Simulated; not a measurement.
Consider the ligand exchange at a B–C bond: `[F][Zn][CH2]BCl` + H₂Te → `ClB[TeH]` + `[CH3][Zn][F]`.

Isolated molecules relaxed with PBE0-D4/def2-TZVP; ΔE leaves out vibrations. CCSD(T)/CBS is the MP2 limit (def2-TZVPP, def2-QZVPP) plus CCSD(T) − MP2 in def2-TZVPP, frozen cores. DFT in def2-TZVPP. def2 core potentials past Kr. For Te outer-core shells are correlated without core-valence functions, which leaves a few kJ/mol of doubt a bond. Scalar relativity is left out up to krypton. Each species was taken in one conformer, which may not be the lowest.

```csv
level,ΔE (eV)
PBE0-D4,-0.24
SCS-MP2/def2-QZVPP,-0.26
```

Task: What does CCSD(T)/CBS give? (Best estimate.)

Result: The calculation gave: -0.26 eV. The listed levels differ from it by 0.02, 0.00 eV.

Largest T1 diagnostic among the species: 0.016.

In def2-TZVPP, CCSD(T) changes the Hartree–Fock value by −0.13 eV (the triples alone add −0.03 eV) and MP2 by −0.19 eV. From PBE to PBE0 (25 % exact exchange), in def2-TZVPP and without D4, ΔE moves by +0.06 eV.

Wall-clock times of runs on species here: CCSD(T)/def2-TZVPP single point (2 runs), 0.75 to 36 s each. They ran on 2 threads of Arm Neoverse V2 (where recorded). Some shared hosts; development build.
